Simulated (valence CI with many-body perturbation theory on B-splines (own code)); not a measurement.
Values are calculated unless marked as measured or tabulated.
# Sensitivity of CI+MBPT for Th59+

Level of theory: relativistic CI+MBPT: three valence electrons over a frozen Dirac-Fock core [Ar] 3d10, radial functions for each j: 6 s, 6 p, 5 d, 3 f, 1 g, with the one-electron correlation potential Σ1 (screened to all orders), the two-electron term Σ2, the three-electron term Σ3, Breit, model QED; selected single and double excitations, second order for the rest (own B-spline code, finite nucleus).

No measured spectrum was set against this ion. As an estimate, large intervals hold to a few tenths of a per cent, small ones and those within an open d or f shell to about a per cent.

The reference run has the lowest level (4s^2 4p1/2) J=1/2 and an ionisation energy of 4026.64 eV. Its largest variational space holds 2852 state functions.

Levels are named by their leading jj configuration (3d3/2^4 stands for four electrons in 3d with j = 3/2), which in mixed levels can hold well under half, so a name can repeat and another be missing. Letters in brackets count levels of one name in rising energy.

Changed runs:
A. logarithmic knot step 0.27 → 0.33
B. lowest core n in screening and Σ2 1 → 3; averaging of valence orbitals over low configurations on → off
C. lowest core n in screening and Σ2 1 → 4
D. highest l in the core sums 6 → 1 (bad on purpose)

Excitation energies of the reference run in cm⁻¹, and shifts in cm⁻¹:

```
                     Level  Reference        A       B      D
        (4s 4p1/2^2) J=1/2    1139750     -3.5     +17   +910
        (4s^2 4p3/2) J=3/2    2262080     -0.5    -5.8  -3591
(4s 4p1/2 4p3/2) J=3/2 [a]    3250140     -4.0     -89  -6673
    (4s 4p1/2 4p3/2) J=5/2    3343860     -4.1     -27  -4356
(4s 4p1/2 4p3/2) J=3/2 [b]    3468960     -4.0     +81    -14
    (4s 4p1/2 4p3/2) J=1/2    3488550     -4.2    +172  +3244
        (4s^2 4d3/2) J=3/2    4041470     -2.1    +219  +7716
        (4s^2 4d5/2) J=5/2    4490090     -2.5    +179  +4548
     (4p1/2^2 4p3/2) J=3/2    4601830     -7.7    +130  +2269
(4s 4p1/2 4d3/2) J=3/2 [a]    4941200     -5.4    -8.2  -1387
    (4s 4p1/2 4d3/2) J=5/2    5028670     -5.5     +51   +541
    (4s 4p1/2 4d3/2) J=1/2    5167310     -5.7    +206  +7795
    Ionisation energy (eV)    4026.64  -0.0015  +0.024  -1.77
```

Run C: It gave no result: the setting left no core shell for the response of the core. The program said: "need at least one array to concatenate".

Cost: 5 timed runs behind this (1 unconverged or failed) lasted 14 to 37 s of wall time each (median 26 s), on one thread of Arm Neoverse N1. The hosts were shared, so the times are rough.
